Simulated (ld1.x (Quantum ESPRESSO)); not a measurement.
How hard is this curium (Cm) RRKJ potential?

* Element: curium (Cm)
* Generator: ld1.x (Quantum ESPRESSO) 7.5
* Type: norm-conserving RRKJ (Kleinman–Bylander form)
* Functional: Wu–Cohen
* Relativity: fully relativistic
* Frozen core: [Xe] 4f14 5d10 6s2
* Valence charge: 16
* Reference configuration: 5f7 6p6 6d1 7s1 7p0 (charge +1)
* Partial waves: 7s (bound): rc 3.30 bohr; 6p (bound): rc 2.40 bohr; 5f (bound): rc 1.50 bohr; 6d (bound): rc 3.50 bohr
* Local potential: the d channel
* Core correction: none
* rho0: 0.01

Open shells are filled in proportion to 2j + 1 (rel_dist='average').

The pseudo-atom Hamiltonian at the reference potential is diagonalised in spherical Bessel functions j_l(qr) that vanish at 20 bohr, with q² up to the cutoff. All-electron valence levels (Ry): 7s -0.7276, 6p1/2 -3.0489, 7p1/2 -0.4603, 6p3/2 -2.1740, 7p3/2 -0.3769, 5f5/2 -1.0157, 5f7/2 -0.9129, 6d3/2 -0.6102, 6d5/2 -0.5585.

Q: How do the lowest levels (Ry) of each channel move with the cutoff, and are there ghosts?

A:

```tsv
cutoff (Ry)	s #1	s #2	p1/2 #1	p1/2 #2	p3/2 #1	p3/2 #2	p3/2 #3	f5/2 #1	f7/2 #1	f7/2 #2	d3/2 #1	d5/2 #1	d5/2 #2	Σ f·Δε (mRy)
8	-0.9274	-0.6809	-2.9201	-0.4399	-2.1544	-0.3767	-0.1244	-0.0775	-0.0775	0.0136	-0.5646	-0.5646	-0.1432	6551.1
18	-1.0902	-0.7265	-3.0487	-0.4655	-2.1705	-0.3820	-0.1262	-0.0782	-0.0782	0.0119	-0.5775	-0.5775	-0.1452	6166.0
35	-1.0910	-0.7265	-3.0489	-0.4655	-2.1739	-0.3823	-0.1263	-0.0825	-0.0828	0.0000	-0.5775	-0.5775	-0.1452	6120.7
60	-1.0910	-0.7265	-3.0489	-0.4655	-2.1740	-0.3823	-0.1263	-0.8125	-0.7362	-0.0734	-0.5775	-0.5775	-0.1452	1317.0
100	-1.0910	-0.7265	-3.0489	-0.4655	-2.1740	-0.3823	-0.1263	-1.0154	-0.9127	-0.0740	-0.5775	-0.5775	-0.1452	1.9
160	-1.0910	-0.7265	-3.0489	-0.4655	-2.1740	-0.3823	-0.1263	-1.0157	-0.9130	-0.0740	-0.5775	-0.5775	-0.1452	0.1
400	-1.0910	-0.7265	-3.0489	-0.4655	-2.1740	-0.3823	-0.1263	-1.0157	-0.9130	-0.0740	-0.5775	-0.5775	-0.1452	0.0
```

Result: ghost state, extra bound levels that the all-electron valence spectrum of the same l lacks: s at -14.8 eV (a true bound ghost makes a file unfit for plane-wave use); 10 mRy is reached at 90 Ry and 1 mRy at 120 Ry.

Note: ghost state, extra bound levels that the all-electron valence spectrum of the same l lacks: s at -14.8 eV. A true bound ghost makes a file unfit for plane-wave use. The potential misses its own reference levels by up to 0.4 eV. 1 of 7 tests not solved or not reliable.

The run behind this needed 6.9 s of wall time on one thread (processor not recorded).
